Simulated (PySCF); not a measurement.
Radial density of Th⁺ (thorium, charge +1)

UHF, [Rn] 6d1 7s2, 2D determinant. Computed with PySCF 2.14 in cc-pVDZ-X2C (9s8p6d4f1g, 100 functions), with the spin-free X2C one-electron Hamiltonian (Gaussian nucleus).

```json
{"r (bohr)": "0.0184", "4πr²ρ (e/bohr)": "112.9", "4πr²(ρα − ρβ)": "-0.0014"}
{"r (bohr)": "0.0310", "4πr²ρ (e/bohr)": "153.3", "4πr²(ρα − ρβ)": "-0.0010"}
{"r (bohr)": "0.0521", "4πr²ρ (e/bohr)": "167.0", "4πr²(ρα − ρβ)": "0.0094"}
{"r (bohr)": "0.0876", "4πr²ρ (e/bohr)": "142.6", "4πr²(ρα − ρβ)": "0.0190"}
{"r (bohr)": "0.147", "4πr²ρ (e/bohr)": "151.8", "4πr²(ρα − ρβ)": "-0.0004"}
{"r (bohr)": "0.248", "4πr²ρ (e/bohr)": "107.2", "4πr²(ρα − ρβ)": "0.0281"}
{"r (bohr)": "0.417", "4πr²ρ (e/bohr)": "80.24", "4πr²(ρα − ρβ)": "-0.0004"}
{"r (bohr)": "0.701", "4πr²ρ (e/bohr)": "35.79", "4πr²(ρα − ρβ)": "0.0980"}
{"r (bohr)": "1.18", "4πr²ρ (e/bohr)": "13.68", "4πr²(ρα − ρβ)": "-0.0369"}
{"r (bohr)": "1.98", "4πr²ρ (e/bohr)": "5.544", "4πr²(ρα − ρβ)": "0.4436"}
{"r (bohr)": "3.34", "4πr²ρ (e/bohr)": "1.272", "4πr²(ρα − ρβ)": "0.2958"}
{"r (bohr)": "5.61", "4πr²ρ (e/bohr)": "0.2530", "4πr²(ρα − ρβ)": "0.0016"}
{"r (bohr)": "9.44", "4πr²ρ (e/bohr)": "0.0007424", "4πr²(ρα − ρβ)": "-0.0002"}
```

Densities and radii are taken from the X2C orbitals without a picture-change correction, which distorts them close to the nucleus.

Spin-orbit coupling, absent here, splits the open shell strongly. ⟨S²⟩ = 0.90 against 0.75 shows spin contamination.

(1) Where is the radial spin density 4πr²(ρα − ρβ) most negative, and why is it negative at all?

Results:

(1) Around r = 1.18 bohr, down to -0.0369 e/bohr: exchange with the open shell polarises the paired shells in an unrestricted calculation.
